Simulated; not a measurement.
[CoCl4(edt)]3- (C₂H₂Cl₄CoS₂³⁻). The state is a singlet with charge -3. Geometry PBE0-D4/def2-SVPD.

Cartesian coordinates in Å:
```
Co -0.1412 0.5192 -1.1705
Cl -2.4797 0.5711 -0.8447
Cl 2.2013 0.4515 -1.4604
S -0.0891 -1.6208 -0.3593
C 0.1439 -1.3352 1.3496
C 0.2461 -0.0997 1.8853
S 0.1575 1.3652 0.9355
H 0.2070 -2.2234 1.9964
H 0.3925 0.0206 2.9694
Cl -0.1857 2.7916 -1.9499
Cl -0.4527 -0.4401 -3.3513
```

A multiply charged anion in the gas phase is held together partly by the finite basis. At PBE-D4/def2-SVPD, r2SCAN-D4/def2-TZVPD, PBE0-D4/def2-TZVPD the restricted singlet is unstable: a solution with broken spin symmetry lies lower. At PBE-D4/def2-SVPD, BLYP-D4/def2-TZVPD, r2SCAN-D4/def2-TZVPD, PBE0-D4/def2-SVPD and others the highest occupied level of the charge -3 singlet lies above zero (up to 6.85 eV). The electron is either unbound and held by the finite basis, or the level is raised by self-interaction error. The restricted singlet is unstable towards broken spin symmetry at other levels; at BLYP-D4/def2-TZVPD, PBE0-D4/def2-SVPD this wasn't settled. The geometry of the singlet was relaxed on an unsound state (restricted singlet, unstable towards broken spin symmetry at other levels and untested here). At PBE0-D4/def2-TZVPD a triplet of charge -3 lies 5.50 eV below the restricted singlet, each at its own geometry. That triplet is doubtful there (⟨S²⟩ 3.00, where a pure state has 2.00).

Question: Estimate the orbital energies around the gap (eV) with PBE-D4/def2-SVPD, BLYP-D4/def2-TZVPD, r2SCAN-D4/def2-TZVPD, PBE0-D4/def2-SVPD, PBE0-D4/def2-TZVPD.

Answer: 
```
orbital  PBE-D4/def2-SVPD  BLYP-D4/def2-TZVPD  r2SCAN-D4/def2-TZVPD  PBE0-D4/def2-SVPD  PBE0-D4/def2-TZVPD
 HOMO−5              5.16                5.23                  4.89               3.71                3.70
 HOMO−4              5.42                5.48                  5.17               3.90                3.89
 HOMO−3              5.92                5.90                  5.38               3.92                3.94
 HOMO−2              5.93                5.91                  5.39               3.99                3.97
 HOMO−1              6.06                6.02                  5.47               4.28                4.25
   HOMO              6.82                6.85                  6.63               5.81                5.79
   LUMO              7.32                7.37                  7.45               8.36                7.72
 LUMO+1              7.54                7.39                  7.63               8.41                7.91
 LUMO+2              8.05                7.48                  7.79               8.50                8.27
 LUMO+3              8.62                7.86                  8.14               9.12                8.35
 LUMO+4              8.89                7.98                  8.38               9.39                8.48
 LUMO+5              9.32                8.24                  8.59               9.82                8.57
```

Wall times with 11 atoms in the input: PBE-D4/def2-SVPD single point, 3.2 s; BLYP-D4/def2-TZVPD single point, 7 s; PBE0-D4/def2-SVPD single point, 7 s; r2SCAN-D4/def2-TZVPD single point, 14 s; PBE0-D4/def2-TZVPD single point, 23 s. They ran on 4 threads of Intel Xeon 6975P-C. Launch command: `dft run in.yaml --threads 4 --pin off --events-out ev --progress --plain --max-ram 8704MiB`. Each time covers all that its run computed. The hosts were shared, so the times are rough. The program was a development build.
